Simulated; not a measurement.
Program: an electronic-structure code. Geometries: PBE0-D4/def2-TZVP. ΔE: electronic, gas phase. CCSD(T)/CBS is the MP2 limit (def2-TZVPP, def2-QZVPP) plus CCSD(T) − MP2 in def2-TZVPP, frozen cores. This one scheme is used for every species. Functionals use def2-TZVPP. B3LYP here is the variant with VWN-RPA as its local correlation; programs differ in this. Each species was taken in one conformer, which may not be the lowest.

`C[SiH](O)[SiH2]O` + PH₃ → `C[SiH](O)P` + `O[SiH3]`  (cleavage of the Si–Si bond)

`C[SiH](O)[SiH2]O`:

Z-matrix (Å, degrees):
```
C
Si 1 1.861
H 1 1.093 2 110.6
H 1 1.093 2 110.2 3 -119.3
H 1 1.092 2 111.2 3 120.6
O 2 1.656 1 108.8 3 177.2
Si 2 2.354 1 114.6 3 -66.5
H 2 1.494 1 108.7 3 56.6
H 6 0.961 2 114.6 1 145.5
O 7 1.667 2 100.3 1 -139.8
H 7 1.493 2 115.3 1 101.1
H 7 1.495 2 113.9 1 -22.1
H 10 0.958 7 118.3 2 178.8
```

PH₃:

```xyz
4

P     0.050   -0.083    0.572
H     0.353    1.151   -0.060
H    -1.177   -0.228   -0.126
H     0.774   -0.840   -0.386
```

`C[SiH](O)P`:

Z-matrix (Å, degrees):
```
C
Si 1 1.865
H 1 1.093 2 110.5
H 1 1.093 2 111.5 3 120.0
H 1 1.093 2 110.3 3 -119.7
O 2 1.652 1 112.1 3 174.5
P 2 2.258 1 107.8 3 -59.1
H 2 1.484 1 110.6 3 58.3
H 6 0.958 2 117.5 1 73.9
H 7 1.420 2 94.1 1 -164.6
H 7 1.423 2 93.6 1 -70.5
```

`O[SiH3]`:

Cartesian coordinates in Å:
```
O -1.271 -0.094 0.139
Si 0.356 0.157 0.069
H -1.637 -0.806 -0.386
H 1.117 -1.038 0.527
H 0.630 1.302 0.966
H 0.803 0.480 -1.315
```

```
             level  ΔE (eV)
          B3LYP-D4    -0.31
SCS-MP2/def2-TZVPP    -0.39
     HF/def2-QZVPP    -0.39
     MP2/CBS(def2)    -0.43
```

Task: What does CCSD(T)/CBS give? (Estimate.)

Result: the program gave: -0.36 eV. The listed levels differ from it by 0.05, -0.03, -0.03, -0.07 eV.

Largest T1 diagnostic among the species: 0.013.

CCSD(T)/CBS has its own doubt, a few kJ/mol and more with outer-core shells, so smaller differences from it don't rank the levels.

Wall times of runs on species here (4 to 13 atoms): PBE0-D4/def2-TZVPP single point (4 runs), 0.65 to 3.9 s each on 2 to 4 threads; B3LYP-D4/def2-TZVPP single point (4 runs), 0.85 to 6.5 s each on 2 to 4 threads; CCSD(T)/def2-QZVPP single point, 10 s on 2 threads; PBE0-D4/def2-TZVP vibrational analysis (2 runs), 8.5 to 22 s each on 2 threads; MP2/def2-QZVPP single point (3 runs), 4.3 to 26 s each on 2 to 4 threads; CCSD(T)/def2-TZVPP single point (4 runs), 1 s to 4.4 min each on 2 to 4 threads. They ran on Arm Neoverse V1 or Arm Neoverse V2 (where recorded). Some hosts were shared, and the program was a development build.
